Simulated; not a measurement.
Problem. Calculated with a radial shooting solver on a logarithmic mesh with Libxc functionals: scalar-relativistic Kohn-Sham, LDA (Slater exchange, Perdew-Wang correlation), spin-unpolarised, spherical densities, finite nucleus; Fermi nuclear charge, rms radius of each element as measured or else 0.836 A^(1/3) + 0.57 fm. Response by self-consistent Sternheimer equations with the Hartree and adiabatic LDA kernel, the relativistic mass of each level held fixed and spin-orbit coupling left out. For heavy and open-shell atoms this level of theory can miss by tens of per cent. Rank Au, Md+, Cs, I+, Rb, Os, O+ (NIST ground configurations) by static dipole polarisability, largest first.

Solution. Cs 352.6, Rb 280.4, Os 49.90, Md+ 42.96, Au 34.13, I+ 20.49, O+ 2.624 bohr^3.

Timing: 7 timed runs behind this took 0.17 to 1.4 s of wall time each (median 0.79 s), on one thread (processor not recorded).
